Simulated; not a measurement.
Program: an electronic-structure code. Geometries: PBE0-D4/def2-TZVP. ΔE: electronic, gas phase. CCSD(T)/CBS is the MP2 limit (def2-TZVPP, def2-QZVPP) plus CCSD(T) − MP2 in def2-TZVPP, frozen cores. This one scheme is used for every species. Functionals use def2-TZVPP. def2 core potentials past Kr. For In outer-core shells are correlated without core-valence functions, which leaves a few kJ/mol of doubt a bond. Each species was taken in one conformer, which may not be the lowest.

Reaction (formal exchange of groups at the In–N bond): `[CH3][In]([NH2])[SH]` + `O[SiH3]` → `[CH3][In]([SH])[SiH2]O` + NH₃

(1) Is it downhill or uphill in electronic energy at CCSD(T)/CBS, and by how much? (Estimate.)

(2) What do these levels give: PBE-D4, ωB97M-V, MP2/def2-TZVPP, SCS-MP2/def2-TZVPP, CCSD(T)/def2-TZVPP, SCS-MP2/def2-QZVPP? (An estimate is asked.)

Largest T1 diagnostic among the species: 0.013.

Results:

(1) Computed: Downhill: ΔE = -9.9 kJ/mol.

(2) The calculation gave: PBE-D4 -29.8, ωB97M-V -14.1, MP2/def2-TZVPP -7.3, SCS-MP2/def2-TZVPP -3.3, CCSD(T)/def2-TZVPP -9.9, SCS-MP2/def2-QZVPP -2.8 kJ/mol.

The D4 term adds −4.8 kJ/mol with B3LYP and −2.9 kJ/mol with PBE0; it sums over pairs of atoms, weighted by their polarisabilities, and B3LYP, whose exchange is more repulsive, gets the larger term. In def2-TZVPP, CCSD(T) changes the Hartree–Fock value by −10.6 kJ/mol (the triples alone add −0.7 kJ/mol) and MP2 changes it by −8.0 kJ/mol.

B3LYP here is the variant with VWN-RPA as its local correlation; programs differ in this.

Wall-clock times of runs on species here (4 to 12 atoms): PBE-D4/def2-TZVPP single point (4 runs), 1.1 to 3.5 s each on 2 to 4 threads, plus one NVIDIA H100 GPU for one of the runs; PBE0-D4/def2-TZVP vibrational analysis (3 runs), 7.5 to 72 s each on 2 to 4 threads. They ran on AMD EPYC 7R13 or Intel Xeon 6975P-C (where recorded). Some hosts and some GPUs were shared, so the times are rough. The program was a development build.
